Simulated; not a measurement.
A set of 12 reactions (redistribution), with CCSD(T)/CBS values in kJ/mol:

| reaction | ΔE |
| --- | --- |
| `COB(O)F` + `CS[SiH2]BO` → `OBB(O)F` + `CO[SiH2]SC` | 24.0 |
| `[F][Ti]([Cl])([Cl])[Cl]` + `[SH][Ge]([SH])([Cl])[Cl]` → `[SH][Ti]([Cl])([Cl])[Cl]` + `[F][Ge]([SH])([Cl])[Cl]` | 52.7 |
| `C[O][In]([OH])[SH]` + `BCC(C)C` → `C[CH](C)[In]([OH])[SH]` + `BCOC` | 86.5 |
| `O[SiH](F)[SiH2]Br` + `F[SiH]([SiH3])S` → `O[SiH2][SiH2]Br` + `F[SiH2][SiH](F)S` | 33.0 |
| `C[Se][Al]([F])[F]` + `[AlH2][BH]Cl` → `C[Se][BH][AlH2]` + `[F][Al]([F])[Cl]` | -58.8 |
| `O=CB[SiH3]` + `F[SiH2]OBS` → `O=CB[SiH2]F` + `[SiH3]OBS` | 28.7 |
| `CNBCN` + `CO[SiH](C)F` → `COBCN` + `CN[SiH](C)F` | 41.8 |
| `CSB(N)F` + `[SiH3]C1O[SiH2]O1` → `CSB(F)[SiH3]` + `NC1O[SiH2]O1` | 118.3 |
| `F[Si](F)(F)[SiH2]Cl` + `[OH][Zr]([OH])([SH])[Cl]` → `F[Si](F)(Cl)[SiH2]Cl` + `[OH][Zr]([OH])([F])[SH]` | 42.1 |
| `B[SiH2]CS[SiH3]` + `N[SiH2]OBF` → `B[SiH2]OBF` + `N[SiH2]CS[SiH3]` | 14.3 |
| `C[O][GeH]([F])[Cl]` + `C[NH][Hf]([OH])([Cl])[Cl]` → `C[NH][GeH]([F])[O]C` + `[OH][Hf]([Cl])([Cl])[Cl]` | -40.6 |
| `CCB1CC1` + `[AlH2][O][AlH2]` → `[AlH2][B]1CC1` + `CC[O][AlH2]` | 248.4 |

Isolated molecules relaxed with PBE0-D4/def2-TZVP; ΔE leaves out vibrations. CCSD(T)/CBS is the MP2 limit (def2-TZVPP, def2-QZVPP) plus CCSD(T) − MP2 in def2-TZVPP, frozen cores. This one scheme is used for every species. DFT in def2-TZVPP. B3LYP here is the variant with VWN-RPA as its local correlation; programs differ in this. Elements past krypton have def2 core potentials. For Br, Ge, Hf, In, Se, Ti, Zr outer-core shells are correlated without core-valence functions, which leaves a few kJ/mol of doubt a bond. Scalar relativity is left out up to krypton. One conformer a species, not always the lowest. Close contacts that the SMILES don't draw, and that count in the energies: B···O 1.95 Å in `O=CB[SiH2]F`.

(1) Give the mean, mean absolute and largest difference (level minus CCSD(T)/CBS, kJ/mol) for: r2SCAN-D4, B3LYP-D4, ωB97X-V, PBE, r2SCAN, PBE0, HF/def2-TZVPP, MP2/def2-TZVPP, SCS-MP2/def2-TZVPP, CCSD/def2-TZVPP, CCSD(T)/def2-TZVPP, HF/def2-QZVPP, MP2/def2-QZVPP, MP2/CBS(def2). (Best estimate.)

The largest T1 diagnostic in the set is 0.026, for `[SH][Ti]([Cl])([Cl])[Cl]` (customary mark 0.02).

CCSD(T)/CBS is a level of theory with its own doubt, and the functionals carry their triple-zeta basis error, so these figures describe this set and don't rank the functionals.

Answers

(1) The calculation gave: 
| level | mean | mean absolute | largest |
| --- | --- | --- | --- |
| r2SCAN-D4 | 0.1 | 4.3 | 9.7 |
| B3LYP-D4 | 0.2 | 3.9 | 10.2 |
| ωB97X-V | -0.3 | 4.4 | 15.6 |
| PBE | -2.5 | 8.9 | -22.7 |
| r2SCAN | 0.1 | 4.3 | 9.6 |
| PBE0 | -0.7 | 6.3 | -14.7 |
| HF/def2-TZVPP | 4.3 | 6.3 | 13.2 |
| MP2/def2-TZVPP | 0.6 | 3.7 | 13.9 |
| SCS-MP2/def2-TZVPP | 0.6 | 3.1 | 8.1 |
| CCSD/def2-TZVPP | 1.5 | 2.0 | 8.1 |
| CCSD(T)/def2-TZVPP | 0.3 | 1.6 | 4.1 |
| HF/def2-QZVPP | 4.4 | 6.5 | 13.4 |
| MP2/def2-QZVPP | 0.5 | 4.0 | 15.5 |
| MP2/CBS(def2) | 0.3 | 4.0 | 15.6 |

Wall-clock times of runs on species here (4 to 16 atoms): PBE0-D4/def2-TZVPP single point (48 runs), 1.1 to 13 s each on 2 to 4 threads, plus one NVIDIA H100 GPU for 5 of the runs; r2SCAN-D4/def2-TZVPP single point (48 runs), 2 to 15 s each on 2 to 4 threads, plus one NVIDIA H100 GPU for 5 of the runs; wB97X-V/def2-TZVPP single point (48 runs), 2.1 to 17 s each on 2 to 4 threads, plus one NVIDIA H100 GPU for 5 of the runs; CCSD(T)/def2-QZVPP single point, 37 s on 4 threads; PBE0-D4/def2-TZVP relaxation (47 runs), 5.5 s to 2.7 min each on 2 to 4 threads, plus one NVIDIA H100 GPU for 8 of the runs; CCSD(T)/def2-TZVPP single point (48 runs), 3.5 s to 16 min each on 2 to 4 threads, plus one NVIDIA H100 GPU for 8 of the runs. They ran on various AMD EPYC, Arm Neoverse and Intel Xeon processors (where recorded). Some hosts and some GPUs were shared with other jobs. The program was a development build.
